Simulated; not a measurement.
Se XXX, configuration [He] 2s2 2p1.

Calculated with a radial shooting solver on a logarithmic mesh with Libxc functionals: scalar-relativistic Kohn-Sham, r2SCAN, spin-polarised, spherical densities, finite nucleus; open shells are filled with parallel spins first; meta-GGA in the generalised Kohn-Sham scheme; Fermi nuclear charge, rms radius 4.14 fm.

Energy parts (eV):
total: -41779.092
kinetic: 42974.614
electron-nucleus: -86865.359
Hartree: 2982.718
exchange-correlation: -871.066

Orbitals (lengths in bohr, moments of r in powers of bohr):
| orbital | occ. | eigenvalue (eV) | <r> |
|---|---|---|---|
| 1s up | 1 | -14630.81 | 0.04387 |
| 1s down | 1 | -14618.46 | 0.04382 |
| 2s up | 1 | -3336.414 | 0.1824 |
| 2s down | 1 | -3314.850 | 0.1830 |
| 2p up | 1 | -3204.800 | 0.1565 |
| 2p down | 0 | -3177.633 | 0.1572 |

The highest occupied level is 2p up at -3204.8 eV. The density falls to 0.001 e/bohr^3 at r = 0.60 bohr. The electron density at the nucleus is 4.044e+04 e/bohr^3 (large components only). Spin moment in Bohr magnetons: 1.

Time and hardware: the calculation behind this took 0.05 s on one thread of Arm Neoverse V2. The host was shared with other jobs, which can slow a run.
